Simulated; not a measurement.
Cu(C2H4)(NH2) (C2H6CuN). The state is a singlet with charge 0. Geometry relaxed at PBE0-D4/def2-SVP.

```csv
atom,x (Å),y (Å),z (Å)
Cu1,0.173,0.227,-0.446
C2,-0.295,0.007,1.494
C3,-0.586,-1.152,0.799
H4,0.637,0.110,2.060
H5,-1.074,0.744,1.720
H6,-1.604,-1.366,0.453
H7,0.107,-2.000,0.795
N8,0.753,0.979,-1.955
H9,0.187,1.510,-2.609
H10,1.703,0.943,-2.310
```

Estimate the harmonic wavenumbers at RKS PBE0-D4/def2-SVP (unscaled). Is this a minimum?

114, 145, 262, 342, 391, 414, 512, 605, 683, 799, 927, 928, 958, 1202, 1287, 1427, 1525, 1571, 3142, 3152, 3238, 3256, 3595, 3687 cm⁻¹. Yes, no mode is imaginary beyond noise. Zero-point energy 204.3 kJ/mol. It took 66 s on 4 threads of Arm Neoverse V2 on a shared host.
